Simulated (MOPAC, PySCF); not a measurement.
Species: 3-methylpyridine, C6H7N, charge 0, multiplicity 1. SMILES: Cc1cccnc1
Structure (B3LYP-D3(BJ)/def2-TZVP (unnamed code) minimum search):
```xyz
14

C     -2.3183     0.5908     0.0595
C     -0.8602     0.2316     0.0234
C      0.1377     1.1989     0.1252
C      1.4685     0.8144     0.0863
C      1.7676    -0.5362    -0.0543
N      0.8327    -1.4784    -0.1535
C     -0.4416    -1.0912    -0.1142
H     -2.5777     1.2718    -0.7543
H     -2.5793     1.0892     0.9959
H     -2.9442    -0.2967    -0.0336
H     -0.1282     2.2441     0.2340
H      2.2633     1.5446     0.1632
H      2.7983    -0.8727    -0.0885
H     -1.1827    -1.8810    -0.1973
```

Unscaled harmonic wavenumbers (cm⁻¹) in rising order, each level at the stationary point that it reaches from this structure (no distance between atoms moves by over 0.3 Å); the order of modes can differ between levels, and a negative number is imaginary. B3LYP-D3(BJ)/def2-TZVP (PySCF, at the structure above): 55, 211, 340, 412, 469, 546, 646, 734, 805, 818, 945, 960, 1002, 1007, 1053, 1070, 1071, 1146, 1222, 1253, 1285, 1372, 1419, 1453, 1488, 1498, 1518, 1615, 1637, 3032, 3079, 3108, 3136, 3153, 3162, 3192.

AM1 (MOPAC): 18, 198, 360, 387, 480, 586, 665, 686, 833, 942, 942, 957, 997, 1042, 1077, 1116, 1175, 1191, 1227, 1269, 1333, 1378, 1383, 1415, 1456, 1571, 1630, 1757, 1782, 3044, 3055, 3146, 3146, 3152, 3190, 3208. Zero-point energy 74.0 against 72.8 kcal/mol; where all levels lie over 400 cm⁻¹, the wavenumbers are on average 1.024 times those of B3LYP-D3(BJ)/def2-TZVP.

PM6 (MOPAC): 13, 182, 341, 361, 457, 527, 610, 637, 820, 854, 924, 938, 978, 980, 1032, 1032, 1055, 1146, 1166, 1213, 1235, 1243, 1281, 1324, 1340, 1458, 1508, 1610, 1631, 2687, 2690, 2736, 2737, 2752, 2764, 2786. Zero-point energy 67.3 against 72.8 kcal/mol; where all levels lie over 400 cm⁻¹, the wavenumbers are on average 0.945 times those of B3LYP-D3(BJ)/def2-TZVP.

PM7 (MOPAC): 4, 184, 343, 361, 461, 539, 627, 650, 839, 874, 951, 967, 1027, 1031, 1066, 1079, 1152, 1195, 1227, 1273, 1277, 1281, 1351, 1366, 1392, 1516, 1562, 1672, 1699, 2666, 2670, 2737, 2738, 2755, 2769, 2778. Zero-point energy 68.7 against 72.8 kcal/mol; where all levels lie over 400 cm⁻¹, the wavenumbers are on average 0.973 times those of B3LYP-D3(BJ)/def2-TZVP.
